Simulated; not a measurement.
Species: Es. Configuration: [Rn] 5f9 7s2 7p2 (not the ground configuration).

All-electron calculation, Dirac Kohn-Sham, PBE, spin-unpolarised, spherical densities, point nucleus; open shells are shared between the two j in proportion to 2j + 1. Program: a radial shooting solver on a logarithmic mesh with Libxc functionals.

Energy parts (eV):
total: -925360.10
kinetic: 1191055.36
electron-nucleus: -2441227.61
Hartree: 339771.52
exchange-correlation: -14959.36

Orbitals (lengths in bohr, moments of r in powers of bohr; r(max) is where P^2 peaks):
orbital      occ.  eigenvalue (eV)   <1/r>    r(max)       <r^4>
1s1/2           2        -138988.1   142.0  0.007033   1.303e-07
2s1/2           2        -26719.55   36.48   0.04315  0.00001700
2p1/2           2        -25808.54   36.29   0.03012   9.513e-06
2p3/2           4        -20250.98   24.82   0.04002  0.00002060
3s1/2           2        -6910.167   13.12    0.1224   0.0006044
3p1/2           2        -6499.112   12.99    0.1129   0.0005064
3p3/2           4        -5193.786   9.940    0.1323   0.0008869
3d3/2           4        -4568.499   9.844    0.1012   0.0005503
3d5/2           6        -4316.261   9.283    0.1062   0.0006423
4s1/2           2        -1845.109   5.621    0.2716     0.01183
4p1/2           2        -1656.569   5.498    0.2670     0.01184
4p3/2           4        -1303.805   4.455    0.3039     0.01947
4d3/2           4        -1011.981   4.282    0.2906     0.01956
4d5/2           6        -949.1290   4.084    0.3008     0.02231
4f5/2           6        -564.6796   3.843    0.2515     0.02105
4f7/2           8        -547.3334   3.769    0.2559     0.02240
5s1/2           2        -434.4978   2.545    0.5537      0.1944
5p1/2           2        -357.4969   2.429    0.5658      0.2258
5p3/2           4        -266.7920   2.032    0.6393      0.3747
5d3/2           4        -155.3756   1.816    0.6776      0.5766
5d5/2           6        -141.8651   1.737    0.7005      0.6675
6s1/2           2         -71.1919   1.080     1.153       4.356
6p1/2           2         -47.6358  0.9668     1.244       6.724
6p3/2           4         -32.1821  0.7989     1.441       13.00
5f5/2     3.85714         -19.9236   1.257    0.8285       3.455
5f7/2     5.14286         -17.9239   1.224    0.8448       3.927
7s1/2           2          -8.0121  0.3892     2.842       211.5
7p1/2    0.666667          -3.8325  0.3078     3.459       558.4
7p3/2     1.33333          -2.4932  0.2553     4.110        1167

The highest occupied level is 7p3/2 at -2.493 eV. Summed over all electrons, <r^2> = 118.1 bohr^2, which gives a Langevin (diamagnetic) susceptibility term of -93.6 x 10^-6 cm^3/mol.

The calculation behind this took 0.17 s on one thread (processor not recorded).
